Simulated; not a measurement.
Reactions of CH₄ClFHfOS, SMILES `C[S][Hf]([OH])([F])[Cl]`.

Calculated with an electronic-structure code (gas phase, PBE0-D4/def2-TZVP geometries, no zero-point term in ΔE). CCSD(T)/CBS is the MP2 limit (def2-TZVPP, def2-QZVPP) plus CCSD(T) − MP2 in def2-TZVPP, frozen cores. This one scheme is used for every species. Functionals use def2-TZVPP. B3LYP here is the variant with VWN-RPA as its local correlation; programs differ in this. Elements past krypton have def2 core potentials. For Au, Br, Ge, Hf, Se outer-core shells are correlated without core-valence functions, which leaves a few kJ/mol of doubt a bond. Scalar relativity is left out up to krypton. One conformer a species, not always the lowest.

```csv
reaction,CCSD(T)/CBS(def2) (kJ/mol)
`C[S][Hf]([OH])([F])[Cl]` + `[SH][GeH3]` → `[OH][Hf]([F])([SH])[Cl]` + `C[S][GeH3]`,?
`C[S][Hf]([OH])([F])[Cl]` + `BOC` → `C[O][Hf]([F])([Cl])[S]C` + `BO`,-7
`C[S][Hf]([OH])([F])[Cl]` + `[F][Zn][Br]` → `[OH][Hf]([F])([Cl])[Br]` + `C[S][Zn][F]`,?
`C[S][Hf]([OH])([F])[Cl]` + `[CH3][GeH2][SeH]` → `[OH][Hf]([F])([Cl])[SeH]` + `C[S][GeH2][CH3]`,-6
`C[S][Hf]([OH])([F])[Cl]` + `[Cl][Au]` → `[OH][Hf]([F])([Cl])[Cl]` + `C[S][Au]`,-102
`C[S][Hf]([OH])([F])[Cl]` + `O[SiH2]S[SiH3]` → `CO[SiH2]S[SiH3]` + `[OH][Hf]([F])([SH])[Cl]`,33
`C[S][Hf]([OH])([F])[Cl]` + `[SiH3]O[SiH2]S` → `CS[SiH2]O[SiH3]` + `[OH][Hf]([F])([SH])[Cl]`,-11
```

(1) Fill in the missing values. (Best estimate.)

Largest T1 diagnostic: 0.025, for `[Cl][Au]`, so its coupled-cluster energy is less sure.

## Answers

(1) The program gave: `C[S][Hf]([OH])([F])[Cl]` + `[SH][GeH3]` → `[OH][Hf]([F])([SH])[Cl]` + `C[S][GeH3]`: -10.1 kJ/mol; `C[S][Hf]([OH])([F])[Cl]` + `[F][Zn][Br]` → `[OH][Hf]([F])([Cl])[Br]` + `C[S][Zn][F]`: -17.5 kJ/mol.

Wall times of runs on species here (2 to 13 atoms): PBE0-D4/def2-TZVPP single point (20 runs), 0.65 to 7.5 s each on 2 to 4 threads, plus one NVIDIA H100 GPU for 2 of the runs; PBE0-D4/def2-TZVP vibrational analysis (15 runs), 8.5 s to 3.7 min each on 2 to 4 threads. They ran on various AMD EPYC, Arm Neoverse and Intel Xeon processors (where recorded). Some hosts and some GPUs were shared, so the times are rough. The program was a development build.
